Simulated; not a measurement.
All-electron atom: the gadolinium ion Gd12+ in [Kr] 4d10 4f4 5s2.

Method: non-relativistic Kohn-Sham, PBE, spin-polarised, spherical densities, point nucleus; open shells are filled with parallel spins first (spin-orbit coupling, left out, can overturn this in heavy ions); relativity is left out, which matters for an element this heavy; computed with a radial shooting solver on a logarithmic mesh with Libxc functionals.

Energy parts (hartree):
part                       energy
total                 -10781.4480
kinetic                10778.6458
electron-nucleus      -25145.5915
Hartree                 3816.5217
exchange-correlation    -231.0240

Orbitals (lengths in bohr, moments of r in powers of bohr):
orbital,occ.,eigenvalue (hartree),<r^2>
1s down,1,-1738.470,0.0007510
1s up,1,-1738.469,0.0007510
2s up,1,-283.8751,0.01194
2s down,1,-283.8725,0.01194
2p up,3,-270.4788,0.008885
2p down,3,-270.4776,0.008884
3s up,1,-69.19359,0.07732
3s down,1,-69.09869,0.07720
3p up,3,-63.23241,0.07240
3p down,3,-63.14607,0.07226
3d up,5,-52.12070,0.05788
3d down,5,-52.05856,0.05773
4s up,1,-20.10574,0.3775
4s down,1,-19.94049,0.3781
4p up,3,-17.75172,0.3946
4p down,3,-17.58751,0.3954
4d up,5,-13.54145,0.4337
4d down,5,-13.37876,0.4354
4f up,4,-8.29927,0.5287
5s up,1,-8.20420,1.585
4f down,0,-8.13692,0.5371
5s down,1,-8.12408,1.604

The highest occupied level is 5s down at -221.07 eV. The configuration is held as typed, so some empty levels lie below it. For comparison, the ionisation energy in NIST's Atomic Spectra Database is 246 eV (theoretical). In exact Kohn-Sham theory the highest level is minus the ionisation energy, but local and semilocal functionals leave it too shallow, through self-interaction and a potential that decays too fast; potentials with the right tail come closer.

Cost: the run behind this took 0.17 s of wall time on one thread (processor not recorded).
